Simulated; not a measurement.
Values are calculated unless marked as measured or tabulated.
All-electron atom: Pa49+ in [Kr] 4d6. Level of theory: scalar-relativistic Kohn-Sham, r2SCAN, spin-polarised, spherical densities, finite nucleus; open shells are filled with parallel spins first (spin-orbit coupling, left out, can overturn this in heavy ions); meta-GGA in the generalised Kohn-Sham scheme; Fermi nuclear charge, rms radius 5.6995 fm (a radial shooting solver on a logarithmic mesh with Libxc functionals).

Radial electron density D(r) = 4 pi r^2 rho(r):

| r (bohr) | D(r) (e/bohr) | spin D(r) |
|---|---|---|
| 0.000891 | 17.86 | -0.000180 |
| 0.001005 | 20.95 | -0.000210 |
| 0.001133 | 24.50 | -0.000245 |
| 0.001267 | 28.27 | -0.000281 |
| 0.001429 | 32.85 | -0.000325 |
| 0.001611 | 38.02 | -0.000373 |
| 0.001816 | 43.81 | -0.000426 |
| 0.002048 | 50.23 | -0.000484 |
| 0.002309 | 57.27 | -0.000546 |
| 0.002603 | 64.90 | -0.000611 |
| 0.002935 | 73.02 | -0.000676 |
| 0.003309 | 81.53 | -0.000740 |
| 0.003731 | 90.23 | -0.000799 |
| 0.004207 | 98.89 | -0.000847 |
| 0.004743 | 107.2 | -0.000876 |
| 0.005305 | 114.3 | -0.000874 |
| 0.005981 | 121.0 | -0.000820 |
| 0.006744 | 126.2 | -0.000676 |
| 0.007604 | 129.6 | -0.000377 |
| 0.008573 | 131.1 | 0.000197 |
| 0.009666 | 130.5 | 0.00126 |
| 0.0109 | 128.0 | 0.00321 |
| 0.01229 | 124.3 | 0.00675 |
| 0.01385 | 120.2 | 0.0131 |
| 0.01562 | 116.8 | 0.0244 |
| 0.01761 | 115.4 | 0.0442 |
| 0.01986 | 117.3 | 0.0782 |
| 0.02239 | 123.3 | 0.136 |
| 0.02504 | 132.4 | 0.223 |
| 0.02824 | 145.2 | 0.371 |
| 0.03184 | 158.8 | 0.602 |
| 0.0359 | 170.5 | 0.950 |
| 0.04047 | 177.1 | 1.45 |
| 0.04563 | 176.7 | 2.14 |
| 0.05145 | 169.1 | 3.02 |
| 0.05801 | 156.9 | 4.07 |
| 0.06541 | 144.7 | 5.19 |
| 0.07375 | 137.7 | 6.19 |
| 0.08315 | 139.2 | 6.81 |
| 0.09375 | 148.3 | 6.73 |
| 0.1057 | 159.0 | 5.77 |
| 0.1182 | 163.2 | 4.12 |
| 0.1333 | 155.3 | 1.97 |
| 0.1503 | 133.8 | 0.289 |
| 0.1695 | 105.1 | 0.0843 |
| 0.1911 | 79.85 | 2.09 |
| 0.2154 | 66.04 | 6.21 |
| 0.2429 | 64.23 | 11.3 |
| 0.2739 | 67.30 | 15.4 |
| 0.3088 | 66.14 | 16.8 |
| 0.3482 | 56.28 | 15.1 |
| 0.3925 | 40.05 | 11.2 |
| 0.4426 | 23.39 | 6.83 |
| 0.495 | 11.68 | 3.57 |
| 0.5582 | 4.445 | 1.44 |
| 0.6293 | 1.317 | 0.453 |
| 0.7096 | 0.2970 | 0.109 |
| 0.8 | 0.04952 | 0.0194 |
| 0.902 | 0.005907 | 0.00248 |
| 1.017 | 0.0004854 | 0.000218 |

D(r) has 4 maxima, at r = 0.00878, 0.0428, 0.117, 0.287 bohr, and minima at 0.0176, 0.0768, 0.233 bohr, inside which lie 1.85, 10.90, 29.23 electrons.

The calculation behind this needed 9.5 s of wall time on one thread (processor not recorded).
